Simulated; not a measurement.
Species: the lawrencium ion Lr35+. Configuration: [Xe] 4f14.

All-electron calculation, non-relativistic Kohn-Sham, PBE, spin-polarised, spherical densities, point nucleus; relativity is left out, which matters for an element this heavy. Program: a radial shooting solver on a logarithmic mesh with Libxc functionals.

Energy parts (hartree):
| part | energy |
|---|---|
| total | -32999.6826 |
| kinetic | 32995.3856 |
| electron-nucleus | -75401.7657 |
| Hartree | 9884.2167 |
| exchange-correlation | -477.5192 |

Orbitals (lengths in bohr, moments of r in powers of bohr; <r^-3> diverges for s and p1/2; r(max) is where P^2 peaks):
| orbital | occ. | eigenvalue (hartree) | <1/r> | <r^4> | <r^-3> | r(max) |
|---|---|---|---|---|---|---|
| 1s | 2 | -4708.911 | 102.4 | 2.078e-07 | - | 0.009745 |
| 2s | 2 | -869.4226 | 24.41 | 0.00003188 | - | 0.05255 |
| 2p | 6 | -845.6415 | 24.47 | 0.00001963 | 40050 | 0.04061 |
| 3s | 2 | -256.8655 | 9.730 | 0.0009825 | - | 0.1409 |
| 3p | 6 | -244.9814 | 9.702 | 0.0008414 | 9328 | 0.1317 |
| 3d | 10 | -222.8340 | 9.666 | 0.0005228 | 1720 | 0.1021 |
| 4s | 2 | -96.60540 | 4.556 | 0.01674 | - | 0.3013 |
| 4p | 6 | -90.88011 | 4.490 | 0.01667 | 2609 | 0.2968 |
| 4d | 10 | -80.18136 | 4.366 | 0.01596 | 451.6 | 0.2824 |
| 4f | 14 | -65.27784 | 4.183 | 0.01311 | 125.4 | 0.2330 |
| 5s | 2 | -47.94093 | 2.412 | 0.1826 | - | 0.5754 |
| 5p | 6 | -45.33757 | 2.357 | 0.1956 | 880.6 | 0.5820 |

The highest occupied level is 5p at -1233.7 eV. For comparison, the ionisation energy in NIST's Atomic Spectra Database is 1280 eV (theoretical). In exact Kohn-Sham theory the highest level is minus the ionisation energy, but local and semilocal functionals leave it too shallow, through self-interaction and a potential that decays too fast; potentials with the right tail come closer.

Run time: the run behind this needed 0.19 s on one thread (processor not recorded).
